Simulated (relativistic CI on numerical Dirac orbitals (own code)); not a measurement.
What each ingredient does to the levels of Md⁸³⁺

Base calculation: Dirac-Coulomb-Breit CI, KLI orbitals optimised for each configuration, model QED, unscaled Slater integrals.

Configuration list (outside the closed core [Ne]): 3s²3p⁶, 3s²3p⁵3d, 3s3p⁶3d, 3s²3p⁵4s, 3s²3p⁵4p, 3s²3p⁵4d, 3s²3p⁵4f, 3s3p⁶4s, 3p⁶3d², 3p⁵3d³, 3p⁵3d²4s, 3p⁵3d²4p, 3p⁵3d²4d, 3p⁵3d²4f, 3p⁶3d4s, 3p⁵3d4s², 3p⁵3d4s4p, 3p⁵3d4s4d, 3p⁵3d4s4f. Double excitations out of closed p, d and f shells are left out; levels of such configurations are missing from the list, as are those of other unlisted configurations, and high levels can miss mixing partners.

The lowest level and the first level of each name with at least 55 % of one term (blank where a level has no safe partner in the second run):

```csv
Level,Base (eV),Shift (eV)
3s²3p⁶ ¹S0,0.00,0.00
3s²3p⁵3d ³P°0,358.27,-38.18
3s²3p⁵3d ³P°1,377.13,-57.04
3s²3p⁵3d ³F°4,698.09,-365.02
3s²3p⁵3d ³D°3,723.34,
3s²3p⁵3d ¹P°1,767.18,
3s²3p⁵3d ³F°2,2019.21,
3s3p⁶3d ³D1,2387.89,-1783.68
3s3p⁶3d ³D2,2399.30,-1795.09
3s3p⁶3d ³D3,2717.30,-2113.09
3s3p⁶3d ¹D2,2739.50,-2110.86
3s²3p⁵4s ³P°2,4737.52,
3s²3p⁵4s ¹P°1,4743.80,
3p⁶3d² ³F2,4800.45,-3574.92
3p⁶3d² ³P0,4839.71,-3592.56
3p⁶3d² ³F3,5124.25,-3898.72
3p⁶3d² ¹G4,5144.70,
3p⁶3d² ³P1,5149.85,-3902.70
3p⁶3d² ³F4,5460.05,
3p⁶3d² ¹S0,5512.81,-4214.53
3s²3p⁵4p ¹P1,5519.87,
3s²3p⁵4p ³D3,5520.05,
```

At this charge energies of transitions that change n are usually good to better than 1 %, and those within a shell (Δn = 0) to a few per cent.

(1) One thing was changed in a second run, which moved the levels as shown. Which?
A. Breit term removed
B. non-relativistic limit
C. configuration mixing switched off
D. QED terms removed
E. P86 correlation estimate

Answers

(1) B. Non-relativistic limit. Without relativity the fine structure collapses and s electrons lose their extra binding.

LS names give the leading component of a level, which can be under half, so a name can repeat, a term be missing and a line seem to break the LS rules.

Run times: of two timed runs behind this, the shorter took 0.51 s of wall time and the longer 1.1 s, on one thread of Intel Xeon 6975P-C (Granite Rapids). The hosts were shared with other jobs, which can slow a run.
